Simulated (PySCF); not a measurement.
# Exercise with solution: oscillator strength and radiative lifetime

Al2(mu-H)2(Me)4 (C₄H₁₄Al₂), SMILES [AlH]([CH3])[CH3].[CH3][AlH][CH3] (of the two monomers; the molecule is their bridged dimer), neutral, multiplicity 1.

Coordinates come from a B3LYP-D3(BJ)/def2-SVP optimisation. The isomer is the one that the SMILES or the coordinates give; other isomers of the formula were not compared.

PySCF with TDA-PBE0/def2-SVPD puts the first singlet state with f over 0.02 at 6.80 eV (vertical), with the transition dipole (0.000, -1.028, 0.000) in atomic units.

Find the oscillator strength, the wavelength and the radiative lifetime that this transition would have in vacuum if emission retraced absorption.


|μ|² = 1.0568 au, so |μ| = 2.61 D. ΔE = 6.80/27.211 = 0.2499 hartree. f = (2/3) ΔE |μ|² = 0.176 (the program prints 0.176).
λ = 1239.84/6.80 = 182 nm; ν = 54846 cm⁻¹.
Einstein's coefficient A = 0.6670 ν² f s⁻¹ (ν in cm⁻¹) = 3.5e8 s⁻¹, so τ = 1/A = 2.8 ns. This state is S4; the lower singlets have f = 0.000, 0.000, 0.000. The figure is the radiative limit of this one transition; relaxation, internal conversion, crossing to triplets and a medium change what is measured.
